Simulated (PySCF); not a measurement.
**Levels along the 37-electron series**

One electron added to the closed shell [Kr]: EOM-EA-CCSD calculated with PySCF 2.14, two-component X2C-1e with screened spin-orbit coupling, each ion in its own even-tempered basis, [Ar] 3d10 frozen, the virtual space cut to natural spinors and corrected at second order; no Breit or QED terms. Binding energy of 4d3/2 and energies of the other levels above it, in eV.

```csv
ion,4d3/2 binding,4d5/2 − 4d3/2,NIST ionisation energy
At⁴⁸⁺,2578.3,41.350,2576 ± 4 (t)
Rn⁴⁹⁺,2676.5,43.934,2674 ± 4 (t)
Fr⁵⁰⁺,2776.4,46.636,2774 ± 4 (t)
Ra⁵¹⁺,2878.3,49.508,2876 ± 4 (t)
Ac⁵²⁺,2982.0,52.470,2980 ± 4 (t)
Pa⁵⁴⁺,3195.0,58.793,3193 ± 5 (t)
Cm⁵⁹⁺,3760.5,77.236,3758 ± 7 (t)
Bk⁶⁰⁺,3879.3,81.395,3877 ± 10 (t)
Cf⁶¹⁺,4000.1,85.725,3998 ± 12 (t)
```

Question: Estimate the missing row, Th⁵³⁺.

Answer: The calculation gives 4d3/2 binding 3087.6; 4d5/2 − 4d3/2 55.562. The NIST ionisation energy is 3086 ± 5 (t).

Each ion has its own basis, which adds noise of up to about 0.1 % of the binding energies along the series.

NIST values marked (s) are semi-empirical, (t) theoretical.

Time and hardware: 10 timed runs behind this took 8.3 to 14 s of wall time each (median 11 s), on one thread of Arm Neoverse V1 or Arm Neoverse V2. The hosts were shared with other jobs. Work shared with other runs, such as the integrals, isn't counted.
